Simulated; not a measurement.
Two members of one family (LnCl3), computed with an electronic-structure code in the gas phase; def2 core potentials for Dy, Tb, no spin–orbit coupling. The two geometries come from different levels. HOMO and LUMO are taken over both spins. With an open 4f shell the SCF may have ended above the lowest state. The structures are stationary points that may keep the symmetry of their start.

First: TbCl3 (septet, charge 0, B3LYP-D4/def2-SVP geometry).

```xyz
4

Tb   -0.127   -0.041    0.055
Cl    0.945    0.227    2.253
Cl    0.244   -2.112   -1.219
Cl   -1.062    1.926   -1.089
```

```
              level  HOMO (eV)  LUMO (eV)  gap (eV)
    PBE-D4/def2-SVP      -6.57      -5.83      0.74
   PBE-D4/def2-TZVP      -6.79      -6.05      0.74
r2SCAN-D4/def2-TZVP      -6.74      -5.02      1.72
  PBE0-D4/def2-TZVP      -9.06      -3.19      5.87
 BHLYP-D4/def2-TZVP     -10.27      -2.49      7.78
```

Metal–donor distances: 3 × Cl 2.46 Å.

Second: DyCl3 (sextet, charge 0, PBE0-D4/def2-SVP geometry).

```xyz
4

Dy    0.001    0.033    0.104
Cl    0.894   -2.097    0.870
Cl    1.496    1.757   -0.737
Cl   -2.391    0.307   -0.238
```

Q: What does the change do? Estimate second minus first.

A: 
| level | Δ HOMO (eV) | Δ LUMO (eV) | Δ gap (eV) |
| --- | --- | --- | --- |
| PBE-D4/def2-SVP | -0.48 | -0.41 | 0.07 |
| PBE-D4/def2-TZVP | -0.49 | -0.41 | 0.08 |
| r2SCAN-D4/def2-TZVP | -1.11 | -0.83 | 0.28 |
| PBE0-D4/def2-TZVP | -0.05 | -0.24 | -0.19 |
| BHLYP-D4/def2-TZVP | -0.04 | 0.07 | 0.11 |

Metal–donor distances: 3 × Cl 2.43 Å.

Run times: 12 timed runs behind this (inputs of 4 atoms) took 8.5 s to 5.2 min of wall time each (median 79 s), on 4 threads of Arm Neoverse V1 or Intel Xeon 6975P-C. Among them: PBE-D4/def2-SVP single point (2 runs), 8.5 to 34 s each; B3LYP-D4/def2-SVP relaxation, 4.1 min. The times give a sense of scale, and aren't a controlled comparison. The hosts were shared with other jobs. The program was a development build.
